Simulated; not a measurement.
Consider the ligand exchange at a B–C bond: `OBCCCl` + CH₃SH → `CSBO` + `CCCl`.

Gas-phase electronic energies from the program, PBE0-D4/def2-TZVP geometries. CCSD(T)/CBS is the MP2 limit (def2-TZVPP, def2-QZVPP) plus CCSD(T) − MP2 in def2-TZVPP, frozen cores. This one scheme is used for every species. Functionals use def2-TZVPP. Each species was taken in one conformer, which may not be the lowest.

`OBCCCl`:

Z-matrix (Å, degrees):
```
C
B 1 1.570
C 1 1.511 2 113.5
H 1 1.102 2 107.0 3 -118.6
H 1 1.094 2 111.3 3 125.7
O 2 1.352 1 118.8 3 -147.5
H 2 1.205 1 121.3 3 34.9
Cl 3 1.794 1 110.7 2 61.0
H 3 1.090 1 111.8 2 -56.8
H 3 1.089 1 113.0 2 179.7
H 6 0.960 2 113.4 1 -178.1
```

CH₃SH:

```xyz
6

C     0.335    0.100    0.345
S    -1.101    0.446   -0.695
H     0.162   -0.759    0.993
H     0.477    0.982    0.970
H     1.234   -0.051   -0.251
H    -1.106   -0.718   -1.362
```

`CSBO`:

```xyz
9

C     0.961   -0.353   -1.282
S    -0.167    0.940   -0.709
B    -0.699    0.305    0.881
O    -1.574    1.049    1.601
H     1.022   -1.153   -0.545
H     0.596   -0.757   -2.225
H     1.951    0.075   -1.435
H    -0.280   -0.749    1.276
H    -1.810    0.644    2.437
```

`CCCl`:

Cartesian coordinates in Å:
```
C -0.191 -0.629 0.452
C 0.024 0.551 -0.461
Cl 1.669 1.226 -0.281
H -1.204 -1.018 0.317
H -0.068 -0.342 1.497
H 0.517 -1.429 0.230
H -0.666 1.365 -0.242
H -0.080 0.277 -1.511
```

| level | ΔE (kJ/mol) | difference from CCSD(T)/CBS |
| --- | --- | --- |
| PBE-D4 | -76.1 | -6.2 |
| ωB97M-V | -68.0 | 1.9 |
| B2PLYP | -72.6 | -2.7 |
| PBE | -76.9 | -7.0 |
| r2SCAN | -76.4 | -6.5 |
| HF/def2-TZVPP | -65.8 | 4.1 |
| MP2/def2-TZVPP | -72.8 | -2.9 |
| CCSD(T)/def2-TZVPP | -68.9 | 1.0 |
| SCS-MP2/def2-QZVPP | -70.6 | -0.7 |
| MP2/CBS(def2) | -73.8 | -3.9 |
| CCSD(T)/CBS | -69.9 | 0 |

Largest T1 diagnostic among the species: 0.013.

In def2-TZVPP, CCSD(T) changes the Hartree–Fock value by −3.0 kJ/mol (the triples alone add −2.2 kJ/mol) and MP2 changes it by −6.9 kJ/mol.

CCSD(T)/CBS has its own doubt, a few kJ/mol and more with outer-core shells, so smaller differences from it don't rank the levels.

Wall-clock times of runs on species here (6 to 11 atoms): PBE-D4/def2-TZVPP single point (4 runs), 0.4 to 2.3 s each; B97M-V/def2-TZVPP single point (3 runs), 0.9 to 9 s each; wB97M-V/def2-TZVPP single point (4 runs), 1.1 to 10 s each; MP2/def2-QZVPP single point (3 runs), 12 to 17 s each; PBE0-D4/def2-TZVP relaxation (4 runs), 2.7 to 72 s each; PBE0-D4/def2-TZVP vibrational analysis (3 runs), 7.5 s to 1.7 min each. They ran on 2 to 4 threads of various Arm Neoverse and Intel Xeon processors. The hosts were shared with other jobs. The program was a development build.
